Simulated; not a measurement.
System: hydrogen fluoride with 4 H2O, sum formula H$_{9}$O$_{4}$F, net charge 0, singlet state. 
Structure (B3LYP-D3(BJ)/def2-TZVP minimum search):
```xyz
14

F      0.9727     1.3683    -1.4340
H     -0.0002     1.3593    -1.2700
O     -1.8006    -0.0199     1.3232
H     -1.1141    -0.7353     1.3400
H     -1.7328     0.4326     2.1693
O      2.0889    -0.8161    -0.3025
H      1.7377    -0.0358    -0.7789
H      2.9345    -0.5450     0.0671
O     -1.4388     1.2465    -0.9742
H     -1.6285     0.8231    -0.0925
H     -1.9799     2.0376    -1.0479
O      0.1688    -1.8392     1.3027
H     -0.0241    -2.7255     0.9824
H      0.9068    -1.4971     0.7425
```
Charge 0, spin multiplicity 1.

Parts of the frozen-core correlation energy in cc-pVDZ (hartree). Frozen orbitals: 5; correlated occupied orbitals by spin: 20 and 20; virtual: 90 and 90. Spin-orbit coupling is left out. No relativistic terms.

```json
[
 {"term": "reference (HF)", "value": "-404.18557"},
 {"term": "MP2 opposite-spin", "value": "-0.76592"},
 {"term": "MP2 same-spin", "value": "?"},
 {"term": "CCSD correlation", "value": "?"},
 {"term": "(T)", "value": "?"},
 {"term": "T1 diagnostic", "value": "0.008"},
 {"term": "largest doubles amplitude", "value": "0.021"}
]
```

Problem. Fill in the missing entries.

Solution. 
- MP2 same-spin, value: -0.26903
- CCSD correlation, value: -1.07116
- (T), value: -0.01732
